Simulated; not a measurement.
`Cl[SiH2]C[SiH2]Cl` → `C[SiH2]Cl` + `[SiH]Cl` at 700 K and 1 bar (silylene formation by 1,1-elimination).

Gas-phase electronic energies from the program, PBE0-D4/def2-TZVP geometries. CCSD(T)/CBS adds triple-zeta CCSD(T) − MP2 to the extrapolated MP2 energy (def2 sets, frozen cores). This one scheme is used for every species. Each species was taken in one conformer, which may not be the lowest.

```
            species  CCSD(T)/CBS energy (Eh)  H − E (kJ/mol)  S (J/(mol·K))
`Cl[SiH2]C[SiH2]Cl`              -1539.49372           259.1          519.7
        `C[SiH2]Cl`               -789.97638           201.9          383.2
          `[SiH]Cl`               -749.43948            49.2          290.2
```

H − E and S are ideal-gas, rigid-rotor, harmonic terms from PBE0-D4/def2-TZVP, for one conformer and one mirror image of each species. 1 Eh = 2625.50 kJ/mol, R = 8.31446 J/(mol·K).

By hand: ΔE, ΔH, ΔS and ΔG.

ΔE = (-789.97638) + (-749.43948) − (-1539.49372) = 0.07786 Eh = 204.4 kJ/mol. Δ(H − E) = 201.9 + 49.2 − 259.1 = -8.0, so ΔH = 196.4 kJ/mol. ΔS = 383.2 + 290.2 − 519.7 = 153.7 J/(mol·K). ΔG = 196.4 − 700 × (153.7)/1000 = 88.8 kJ/mol.

By hand: the equilibrium constant, and the temperature at which ΔG would vanish if ΔH and ΔS stayed fixed.

log₁₀ K = −ΔG/(RT ln 10) = -6.6. ΔG = 0 at ΔH/ΔS = 1278 K.

The number of gas molecules changes by +1, which sets the sign of ΔS. A doubt of 5 kJ/mol in ΔE shifts log₁₀ K by 0.4 here. Other conformers and mirror images would add mixing entropy, several J/(mol·K) or more a flexible species. Modes under 60 cm⁻¹, often nearly free rotors, make the harmonic entropy too high. These are equilibria of isolated gas molecules and say nothing of rates. Largest T1 diagnostic: 0.013 (customary marks: 0.02 for closed shells, 0.045 for open ones).

Wall times of runs on species here (3 to 11 atoms): PBE0-D4/def2-TZVP relaxation (3 runs), 5.5 to 17 s each on 2 threads, plus one NVIDIA H100 GPU for one of the runs; PBE0-D4/def2-TZVP vibrational analysis (3 runs), 11 to 90 s each on 2 threads, plus one NVIDIA H100 GPU for one of the runs. The processor wasn't recorded. Some GPUs were shared with other jobs. The program was a development build.
